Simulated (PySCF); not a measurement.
# Mayer bond orders and bond lengths

(H2Ga-mu-NCS)2, C2H4Ga2N2S2.
Geometry (PBE0-D3(BJ)/def2-SVP, Å), atoms numbered from 1 in this order:
```
atom  x, y, z in Å
Ga1   -0.9923   -1.0024    0.5988
H2    -2.0567   -0.3575    1.5359
H3    -0.7642   -2.4798    0.1597
N4    -0.8119    0.1821   -1.0591
C5    -1.5482    0.3579   -2.0091
S6    -2.4922    0.5874   -3.2353
Ga7    1.0163    0.9763   -0.5957
H8     2.0755    0.3211   -1.5319
H9     0.7981    2.4577   -0.1652
N10    0.8312   -0.1984    1.0674
C11    1.5606   -0.3594    2.0254
S12    2.4992   -0.5680    3.2599
```

Bond orders from the PBE0/pcSseg-1 (pcSseg-2 on Ga) density (PySCF). One conformer (not necessarily the lowest) at the PBE0-D3(BJ)/def2-SVP geometry, without solvent, vibrations or thermal averaging. The calculation is non-relativistic, for gallium too.

(1) Set the Mayer orders of the bonds between heavy atoms beside their lengths.

(2) And the bonds to hydrogen?

(3) Sum the orders of all bonds at each heavy atom with more than one neighbour.

Results:

(1) 
| bond | length (Å) | Mayer order |
| --- | --- | --- |
| Ga1–N4 | 2.045 | 0.438 |
| Ga1–N10 | 2.047 | 0.436 |
| N4–C5 | 1.215 | 1.869 |
| N4–Ga7 | 2.046 | 0.437 |
| C5–S6 | 1.564 | 1.848 |
| Ga7–N10 | 2.045 | 0.439 |
| N10–C11 | 1.215 | 1.869 |
| C11–S12 | 1.565 | 1.848 |

(2) Ga–H: 0.94 (4 bonds).

(3) Ga1 2.764, N4 2.744, C5 3.717, Ga7 2.766, N10 2.744, C11 3.717. Orders between atoms that aren't bonded are not in these sums.

For a closed shell the Mayer order of atoms A and B is Σ (PS)μν (PS)νμ over the basis functions μ on A and ν on B, with P the density and S the overlap matrix.

These values come from a run that also computed NMR shieldings. On Intel Xeon 6975P-C, one thread, shared host, this took 61 s of wall time (grids of density and orbitals included) and 1.5 GiB of memory at its peak.
